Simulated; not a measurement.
The numbers below are computed, except where a source is named.
Pa38+, configuration [Kr] 4d10 4f7 (the NIST ground configuration). Code: a radial shooting solver on a logarithmic mesh with Libxc functionals. Model: scalar-relativistic Kohn-Sham, BLYP, spin-polarised, spherical densities, finite nucleus; open shells are filled with parallel spins first (spin-orbit coupling, left out, can overturn this in heavy ions); Fermi nuclear charge, rms radius 5.6995 fm. Some entries of the table are withheld. Estimate them.

| orbital | occ. | eigenvalue (eV) | r(max) (bohr) | <1/r> (bohr^-1) |
|---|---|---|---|---|
| 1s down | 1 | -114343.9 | 0.008290 | 120.2 |
| 1s up | 1 | -114343.9 | 0.008290 | 120.2 |
| 2s up | 1 | -22461.25 | 0.04913 | 28.34 |
| 2s down | 1 | -22460.85 | 0.04913 | 28.34 |
| 2p up | 3 | -18981.93 | 0.04183 | 23.82 |
| 2p down | 3 | -18981.57 | 0.04183 | 23.82 |
| 3s up | 1 | -6707.972 | 0.1388 | 10.49 |
| 3s down | 1 | -6697.589 | 0.1387 | 10.50 |
| 3p up | 3 | -5736.821 | 0.1412 | 9.217 |
| 3p down | 3 | -5725.891 | 0.1411 | 9.231 |
| 3d up | 5 | -4881.951 | 0.1153 | 8.561 |
| 3d down | 5 | -4873.505 | 0.1152 | 8.573 |
| 4s up | 1 | -2657.880 | 0.3040 | (1) |
| 4s down | 1 | -2643.003 | 0.3042 | (2) |
| 4p up | 3 | -2324.172 | 0.3219 | (3) |
| 4p down | 3 | -2310.358 | 0.3221 | (4) |
| 4d up | 5 | -1992.343 | 0.3208 | (5) |
| 4d down | 5 | -1978.613 | 0.3211 | (6) |
| 4f up | 7 | -1658.791 | 0.2705 | 3.632 |
| 4f down | 0 | -1642.778 | 0.2713 | 3.621 |

Answer. 
(1) 4s up <1/r> (bohr^-1): 4.755
(2) 4s down <1/r> (bohr^-1): 4.743
(3) 4p up <1/r> (bohr^-1): 4.249
(4) 4p down <1/r> (bohr^-1): 4.237
(5) 4d up <1/r> (bohr^-1): 3.908
(6) 4d down <1/r> (bohr^-1): 3.894

The calculation behind this took 0.2 s of wall time on one thread (processor not recorded).
